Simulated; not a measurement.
Reactions of `N[SiH2]C[Si](N)(F)F`.

Isolated molecules relaxed with PBE0-D4/def2-TZVP; ΔE leaves out vibrations. CBS: MP2 limit from def2 TZ/QZ plus the TZ coupled-cluster correction, frozen cores. This one scheme is used for every species. Functionals use def2-TZVPP. Triplets are unrestricted, without spin–orbit coupling. One conformer a species, not always the lowest.

```
                                                         reaction  MP2/CBS(def2) (kJ/mol)  CCSD/CBS(def2) (kJ/mol)  ωB97M-V (kJ/mol)  CCSD(T)/CBS(def2) (kJ/mol)
           `N[SiH2]C[Si](N)(F)F` + H₂ → `N[SiH2]C[SiH](N)F` + H–F                     142                      139               145                         140
`N[SiH2]C[Si](N)(F)F` + `CNBCl` → `CN[Si](N)(F)F` + `N[SiH2]CBCl`                      67                       65                72                          68
           `N[SiH2]C[Si](N)(F)F` + H₂ → `N[SiH](F)F` + `C[SiH2]N`                      13                        2                13                           9
                 `N[SiH2]C[Si](N)(F)F` → `N[Si@H](F)C[Si@@H](N)F`                      -2                        0                -1                          -1
         `N[SiH2]C[Si](N)(F)F` + H₂O → `N[SiH2]CO` + `N[SiH](F)F`                     150                      140               139                         142
        `N[SiH2]C[Si](N)(F)F` + NH₃ → `N[Si](N)(F)F` + `C[SiH2]N`                     -51                      -55               -49                         -51
 `N[SiH2]C[Si](N)(F)F` → `[CH2]` (triplet) + `N[SiH2][Si](N)(F)F`                     544                      512               533                         524
        `N[SiH2]C[Si](N)(F)F` + H–F → `N[Si](F)(F)F` + `C[SiH2]N`                    -123                     -131              -124                        -125
     `N[SiH2]C[Si](N)(F)F` + `BCl` → `N[SiH2]CBCl` + `N[SiH](F)F`                      -3                       -2                 2                          -1
    `N[SiH2]C[Si](N)(F)F` + CH₃NH₂ → `CN[Si](N)(F)F` + `C[SiH2]N`                     -54                      -57               -50                         -54
```

Largest T1 diagnostic: 0.012, for `BCl`.

Wall-clock times of runs on species here (2 to 15 atoms): PBE0-D4/def2-TZVPP single point (19 runs), 0.05 to 37 s each on 2 to 4 threads, plus one NVIDIA H100 GPU for 4 of the runs; wB97M-V/def2-TZVPP single point (19 runs), 0.15 to 32 s each on 2 to 4 threads, plus one NVIDIA H100 GPU for 4 of the runs; CCSD(T)/def2-TZVPP single point (19 runs), 0.1 s to 7.9 min each on 2 to 4 threads, plus one NVIDIA H100 GPU for 6 of the runs; PBE0-D4/def2-TZVP vibrational analysis (13 runs), 0.15 s to 6.4 min each on 2 to 4 threads. They ran on various AMD EPYC, Arm Neoverse and Intel Xeon processors (where recorded). Some hosts and some GPUs were shared, and the program was a development build.
